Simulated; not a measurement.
Reaction (formal exchange of groups at a B–C bond): `CB/C=C/[SiH3]` + `F[SiH](F)F` → `CB[Si](F)(F)F` + `C=C[SiH3]`

Computed with an electronic-structure code on PBE0-D4/def2-TZVP structures; ΔE is electronic, products minus reactants. CBS: MP2 limit from def2 TZ/QZ plus the TZ coupled-cluster correction, frozen cores. Functionals use def2-TZVPP. One conformer a species, not always the lowest.

```csv
level,ΔE (kJ/mol)
r2SCAN-D4,39.7
r2SCAN,39.4
HF/def2-QZVPP,43.5
CCSD/CBS(def2),40.8
```

(1) What does CCSD(T)/CBS give? (Estimate.)

Largest T1 diagnostic among the species: 0.012.

## Answers

(1) The calculation gave: +42.3 kJ/mol. The listed levels differ from it by -2.6, -2.9, 1.2, -1.5 kJ/mol.

CCSD(T)/CBS has its own doubt, a few kJ/mol and more with outer-core shells, so smaller differences from it don't rank the levels.

Wall times of runs on species here: CCSD(T)/def2-TZVPP single point (4 runs), 19 s to 4.6 min each. They ran on 2 to 4 threads of Arm Neoverse V1 (where recorded). Some shared hosts; development build.
